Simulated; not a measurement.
Reactions of CH$_{6}$Cl$_{2}$FNSi$_{2}$, SMILES `C[SiH](F)N[SiH](Cl)Cl`.

Computed with an electronic-structure code on PBE0-D4/def2-TZVP structures; ΔE is electronic, products minus reactants. CCSD(T)/CBS is the MP2 limit (def2-TZVPP, def2-QZVPP) plus CCSD(T) − MP2 in def2-TZVPP, frozen cores. This one scheme is used for every species, atoms too. DFT in def2-TZVPP. No spin–orbit coupling; open shells (•) take unrestricted orbitals. Spin–orbit coupling would lower the free atoms: a little for C, Cl, F, Si. Each species was taken in one conformer, which may not be the lowest.

```json
{"reaction": "`C[SiH](F)N[SiH](Cl)Cl` → C• + 2 Cl• + F• + 6 H• + N• + 2 Si•", "CCSD(T)/CBS(def2) (eV)": "49.93"}
{"reaction": "`C[SiH](F)N[SiH](Cl)Cl` → `C[Si]F` + `N[SiH](Cl)Cl`", "CCSD(T)/CBS(def2) (eV)": "2.87"}
{"reaction": "`C[SiH](F)N[SiH](Cl)Cl` + H₂O → `C[SiH](O)F` + `N[SiH](Cl)Cl`", "CCSD(T)/CBS(def2) (eV)": "?"}
{"reaction": "`C[SiH](F)N[SiH](Cl)Cl` + H–F → `F[SiH](F)N[SiH](Cl)Cl` + CH₄", "CCSD(T)/CBS(def2) (eV)": "-1.54"}
{"reaction": "`C[SiH](F)N[SiH](Cl)Cl` + `N[SiH3]` → `C[SiH](F)N[SiH3]` + `N[SiH](Cl)Cl`", "CCSD(T)/CBS(def2) (eV)": "-0.02"}
{"reaction": "`C[SiH](F)N[SiH](Cl)Cl` + H–F → `C[SiH](F)F` + `N[SiH](Cl)Cl`", "CCSD(T)/CBS(def2) (eV)": "?"}
{"reaction": "`C[SiH](F)N[SiH](Cl)Cl` + `O[SiH](O)S` → `C[SiH](F)S[SiH](O)O` + `N[SiH](Cl)Cl`", "CCSD(T)/CBS(def2) (eV)": "-0.04"}
{"reaction": "`C[SiH](F)N[SiH](Cl)Cl` + `BC` → `CB[SiH](C)F` + `N[SiH](Cl)Cl`", "CCSD(T)/CBS(def2) (eV)": "1.10"}
{"reaction": "`C[SiH](F)N[SiH](Cl)Cl` + CH₃NH₂ → `CN[SiH](C)F` + `N[SiH](Cl)Cl`", "CCSD(T)/CBS(def2) (eV)": "0.07"}
{"reaction": "`C[SiH](F)N[SiH](Cl)Cl` → `[NH][SiH](Cl)Cl`• + `C[SiH]F`•", "CCSD(T)/CBS(def2) (eV)": "?"}
```

(1) Fill in the missing values. (Estimate.)

Largest T1 diagnostic: 0.014, for `C[Si]F`.

## Answers

(1) The program gave: `C[SiH](F)N[SiH](Cl)Cl` + H₂O → `C[SiH](O)F` + `N[SiH](Cl)Cl`: -0.33 eV; `C[SiH](F)N[SiH](Cl)Cl` + H–F → `C[SiH](F)F` + `N[SiH](Cl)Cl`: -0.78 eV; `C[SiH](F)N[SiH](Cl)Cl` → `[NH][SiH](Cl)Cl`• + `C[SiH]F`•: +5.49 eV.

Wall times of runs on species here (2 to 14 atoms): PBE0-D4/def2-TZVPP single point (19 runs), 0.15 to 8 s each on 2 to 4 threads, plus one NVIDIA H100 GPU for 3 of the runs; CCSD(T)/def2-TZVPP single point (19 runs), 0.25 s to 5.2 min each on 2 to 4 threads, plus one NVIDIA H100 GPU for 5 of the runs; MP2/def2-QZVPP single point (13 runs), 3.2 to 46 s each on 2 to 4 threads, plus one NVIDIA H100 GPU for 3 of the runs; PBE0-D4/def2-TZVP vibrational analysis (14 runs), 0.8 s to 3.5 min each on 2 to 4 threads. They ran on various AMD EPYC and Arm Neoverse processors (where recorded). Some hosts and some GPUs were shared with other jobs. The program was a development build.
